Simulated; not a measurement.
Computed with an electronic-structure code on PBE0-D4/def2-TZVP structures; ΔE is electronic, products minus reactants. CCSD(T)/CBS adds triple-zeta CCSD(T) − MP2 to the extrapolated MP2 energy (def2 sets, frozen cores). Double bonds are as drawn, so ΔE can hold a change between cis and trans. Functionals use def2-TZVPP. B3LYP here is the variant with VWN-RPA as its local correlation; programs differ in this. For Br outer-core shells are correlated without core-valence functions, which leaves a few kJ/mol of doubt a bond. Scalar relativity is left out up to krypton. One conformer a species, not always the lowest.

`F/C=C(\[SiH3])S` + `O[SiH](O)Br` → `O[SiH](Br)O[SiH3]` + `F/C=C\S`  (ligand exchange at the Si–C bond)

Problem. Is it downhill or uphill in electronic energy at CCSD(T)/CBS, and by how much? (Estimate.)

Solution. The program gave: Downhill: ΔE = -109.8 kJ/mol.

Problem. What do these levels give: r2SCAN-D4, B3LYP-D4, r2SCAN, MP2/def2-TZVPP, HF/CBS(def2), MP2/CBS(def2)? (Best estimate.)

Solution. The program gave: r2SCAN-D4 -106.3, B3LYP-D4 -111.3, r2SCAN -106.3, MP2/def2-TZVPP -108.1, HF/CBS(def2) -135.8, MP2/CBS(def2) -109.4 kJ/mol.

Largest T1 diagnostic among the species: 0.013.

In def2-TZVPP, CCSD(T) changes the Hartree–Fock value by +24.3 kJ/mol (the triples alone add +4.3 kJ/mol) and MP2 changes it by +24.7 kJ/mol. From PBE to PBE0 (25 % exact exchange), in def2-TZVPP and without D4, ΔE moves by −6.9 kJ/mol.

Wall times of runs on species here (7 to 10 atoms): PBE0-D4/def2-TZVPP single point (4 runs), 1.9 to 3.6 s each; B3LYP-D4/def2-TZVPP single point (4 runs), 2.5 to 5.5 s each; PBE0-D4/def2-TZVP relaxation (4 runs), 15 s to 4.5 min each; PBE0-D4/def2-TZVP vibrational analysis (3 runs), 62 s to 3 min each. They ran on 2 to 4 threads of AMD EPYC 7B13 or Arm Neoverse V2 (where recorded). Some hosts were shared, and the program was a development build.
